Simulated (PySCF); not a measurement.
ZnMe2(dadMe), C6H14N2Zn (singlet state).
SMILES: `C[N]1=CC=[N](C)->[Zn]<-1([CH3])[CH3]`

The closed-shell ground state was solved at several levels (PySCF, density fitting, gas phase, non-relativistic). Isolated species at its PBE0-D3(BJ)/def2-SVP geometry, gas phase.

```tsv
level	basis functions	HOMO (eV)	LUMO (eV)	gap (eV)	dipole (D)
PBE0/pcSseg-1 (pcSseg-2 on Zn)	279	-5.64	-2.49	3.15	6.00
PBE/pcSseg-1 (pcSseg-2 on Zn)	279	-4.68	-3.24	1.44	5.05
B3LYP/pcSseg-1 (pcSseg-2 on Zn)	279	-5.43	-2.67	2.76	5.86
PBE0/def2-SVPD	306	-5.72	-2.61	3.11	6.00
```

Question: Estimate the row for PBE/pcJ-1 (pcSseg-1 on Zn), a basis of 401 functions; the other rows only guide the guess.

Answer: HOMO -4.67 eV, LUMO -3.23 eV, gap 1.44 eV, dipole 5.05 D.

Question: In the pcSseg-1 (pcSseg-2 on Zn) basis, how does the gap go with the fixed share of exact exchange?

Answer: PBE (0 %) 1.44 eV; B3LYP (20 %) 2.76 eV; PBE0 (25 %) 3.15 eV. Each rise in the share widens the gap here.

Question: How far do the dipole and the HOMO energy spread over the levels?

Answer: The dipole runs from 5.05 to 6.00 D (mean 5.59 D) and the HOMO from -5.72 to -4.67 eV.

Timing: 5 timed runs behind this (inputs of 23 atoms) took 40 to 76 s of wall time each (median 58 s), on 2 threads of Intel Xeon at 2.6 GHz. For example: B3LYP/pcSseg-1 Zn:pcSseg-2 NMR shielding, 40 s; TDDFT PBE0/def2-SVPD, 76 s. Each time covers all that its run computed. The hosts were shared with other jobs.
